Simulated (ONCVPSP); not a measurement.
H (Z = 1): ONCV pseudisation with LDA (Perdew-Zunger), scalar-relativistic reference atom.

* Element: H
* Generator: ONCVPSP 4.0.1
* Type: optimised norm-conserving Vanderbilt (ONCV)
* Functional: LDA (Perdew-Zunger)
* Relativity: scalar-relativistic
* Frozen core: none
* Valence charge: 1
* Reference configuration: 1s1
* Partial waves: 1s: rc 1.15 bohr, ncon 3, nbas 7, qcut 6.4 1/bohr, 3 projectors, debl 2 Ha; p scattering state at 0.1 Ha: rc 1.25 bohr, ncon 4, nbas 7, qcut 6.4 1/bohr, 1 projector
* Local potential: polynomial inside 0.70 bohr (lpopt 5, dvloc0 0 Ha)
* Core correction: none

All-electron outer shells of the reference configuration (LDA (Perdew-Zunger), scalar-relativistic, ld1.x):

```json
{"shell": "1s", "level (eV)": "-6.36", "outermost node (bohr)": "–", "outermost maximum (bohr)": "1.05"}
```

(1) Estimate the cutoffs (Ha) at which the residual kinetic energy of the hardest occupied pseudo-wave falls to 1 and 0.1 mHa per electron.

(2) Does the potential have ghost states?

## Answers

(1) 13 Ha and 19 Ha.

(2) No bound ghost flagged; no localised positive-energy state flagged.

The ONCVPSP run behind this took 4.6 s (wall time) on one thread (processor not recorded).
